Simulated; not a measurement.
Gas-phase electronic energies from the program, PBE0-D4/def2-TZVP geometries. CCSD(T)/CBS is the MP2 limit (def2-TZVPP, def2-QZVPP) plus CCSD(T) − MP2 in def2-TZVPP, frozen cores. DFT in def2-TZVPP. Elements past krypton have def2 core potentials. For Sn outer-core shells are correlated without core-valence functions, which leaves a few kJ/mol of doubt a bond. Scalar relativity is left out up to krypton. Each species was taken in one conformer, which may not be the lowest.

Consider the redistribution: `C[O][Sn][Cl]` + `CC(C)[O][Zn][Cl]` → `CC(C)[O][Sn][Cl]` + `C[O][Zn][Cl]`.

Q: Is it downhill or uphill in electronic energy at CCSD(T)/CBS, and by how much? (Estimate.)

A: The calculation gave: Uphill: ΔE = +2.4 kcal/mol.

Q: What do these levels give: r2SCAN-D4, ωB97M-V, B2PLYP, MP2/def2-TZVPP, CCSD/def2-TZVPP, MP2/CBS(def2)? (Best estimate.)

A: The calculation gave: r2SCAN-D4 3.4, ωB97M-V 2.7, B2PLYP 2.7, MP2/def2-TZVPP 2.2, CCSD/def2-TZVPP 2.4, MP2/CBS(def2) 2.1 kcal/mol.

Largest T1 diagnostic among the species: 0.017.

The D4 term adds −0.9 kcal/mol with B3LYP and −0.6 kcal/mol with PBE0; it sums over pairs of atoms, weighted by their polarisabilities, and B3LYP, whose exchange is more repulsive, gets the larger term.

B3LYP here is the variant with VWN-RPA as its local correlation; programs differ in this.

Wall times of runs on species here: PBE0-D4/def2-TZVP vibrational analysis (3 runs), 68 s to 5.4 min each. They ran on 2 to 4 threads of various AMD EPYC and Intel Xeon processors, plus one NVIDIA H100 GPU for one of the runs. Shared hosts and GPUs; development build.
